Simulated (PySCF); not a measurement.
HO₂, charge -1, multiplicity 1. Atoms are numbered in the order given.

```xyz
3

O      0.0164     0.8105     0.0000
O     -0.1182    -0.6935     0.0000
H      0.8143    -0.9358     0.0000
```
Charge -1, spin multiplicity 1.

Coordinates come from a B3LYP-D3(BJ)/def2-TZVPD optimisation. The spin state was assumed, not searched. The isomer is the one that the SMILES or the coordinates give; other isomers of the formula were not compared.

Level of theory: PBE0/def2-TZVPD run with PySCF.

Mulliken values depend strongly on the basis, most of all with diffuse functions as here. ESP charges are fitted to the potential on shells at 1.4 to 2.0 van der Waals radii. Atomic charges (e):

| atom | meta-Löwdin | ESP fit | Mulliken | IAO |
|---|---|---|---|---|
| O1 | -0.78 | -0.76 | -0.81 | -0.80 |
| O2 | -0.51 | -0.56 | -0.44 | -0.53 |
| H3 | 0.30 | 0.31 | 0.26 | 0.33 |
